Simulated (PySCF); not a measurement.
CH₈ClO₂Si₃ (doublet state).
Z-matrix (Å and degrees, GFN2-xTB geometry), rows numbered from 1:
```
Si
C   1  1.9036
O   2  1.4157  1  110.45
Si  3  1.6064  2  129.44  1   -79.69
O   4  1.6190  3  104.77  2   179.02
Si  5  1.6079  4  152.49  3   -39.75
Cl  6  2.0012  5  109.33  4   -53.60
H   1  1.4594  2  111.96  3    74.69
H   1  1.4563  2  112.03  3   -54.73
H   2  1.0936  1  111.78  3   117.97
H   2  1.0944  1  111.31  3  -121.78
H   4  1.4575  3  112.59  2   -68.10
H   4  1.4613  3  112.85  2    62.19
H   6  1.4552  5  109.94  4    65.20
H   6  1.4546  5  103.48  4  -170.62
```

The hyperfine couplings belong to this conformer and change with its torsions.

The species is `[SiH2]CO[SiH2]O[SiH2]Cl` [radical].

Computed, not measured: PySCF, UKS B3LYP, pcH-1 on C Cl H O Si, non-relativistic, mean-field spin-orbit, GIAO. Geometry: GFN2-xTB, one conformer, isolated molecule. Couplings are sensitive to structure, and on GFN2-xTB geometries they can be far from those on DFT ones, by a factor of two or more for some ions and for spin on atoms past the first row. The SCF solution wasn't tested for stability.

(1) Where do the isotropic ENDOR lines of H8/H9 and H10/H11 fall at 334.0 mT, to first order?

(2) Which pairs are centred on the nuclear Larmor frequency, and which on half the coupling?

(3) At what field would the lower line of H8/H9 fall to zero frequency?

Results:

(1) For S = 1/2 in fast tumbling each set of equivalent nuclei gives two lines, ν± = |νn ± a/2| to first order, with νn = g_N μN B/h and μN/h = 7.62259 MHz/T.

| nuclei | isotope | g_N | νn (MHz) | a_iso (MHz) | lower line (MHz) | upper line (MHz) |
| --- | --- | --- | --- | --- | --- | --- |
| H8/H9 | 1H | 5.5857 | 14.22 | 20.82 | 3.81 | 24.63 |
| H10/H11 | 1H | 5.5857 | 14.22 | -1.53 | 13.46 | 14.98 |

(2) Centred on νn, since |a| < 2νn: H8/H9 and H10/H11. No pair has |a| > 2νn.

(3) Where νn = |a|/2, that is B = 10.41 MHz/(5.5857 × 7.62259 MHz/T) = 244 mT, as far as first order holds there.

Nuclei that the bonding pattern makes equivalent are averaged, as if the motion that swaps them (rotation, inversion, ring flip) were fast.

The largest Mulliken spin population is on Si1 (+0.99). The angles at Si1 add up to 337.9°, so it is pyramidal.

The PySCF run behind this (15 atoms in its input) needed 2.2 min on one thread of Arm Neoverse V1, with a peak memory of 1 GiB. The host was shared, so the time is rough.
